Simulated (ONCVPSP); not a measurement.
## Pseudopotential generation for Po: ONCV, LDA (Perdew-Zunger), scalar-relativistic.

ONCVPSP 4.0.1 input, shortened (lines: element, Z, core and valence counts, functional; n l f; lmax; l rc ep ncon nbas qcut; lloc lpopt rc5 dvloc0; l nproj debl; icmod fcfact rcfact), LDA (Perdew-Zunger), scalar-relativistic:

```
  Po 84.00   13    2        3      upf
    1    0    2.00
    2    0    2.00
    2    1    6.00
    3    0    2.00
    3    1    6.00
    3    2   10.00
    4    0    2.00
    4    1    6.00
    4    2   10.00
    4    3   14.00
    5    0    2.00
    5    1    6.00
    5    2   10.00
    6    0    1.00
    6    1    5.00
    2
    0    1.50    0.00    4    8    5.40
    1    2.05    0.00    4    8    3.70
    2    2.00    0.27    4    7    5.50
    4    5    1.10    0.00
    0    2    2.20
    1    2    1.40
    2    2    0.80
    2    0.30    1.15
```

(1) Does this generation succeed?

## Answers

(1) No. ONCVPSP 4.0.1 stopped with "optimize: ERROR ps0norm > uunorm, code will stop": the continuity conditions at rc already need more norm inside rc than the all-electron wave has, so norm conservation cannot be met. It happened in the s channel.

The ONCVPSP run behind this lasted 0.31 s of wall time on one thread (processor not recorded).
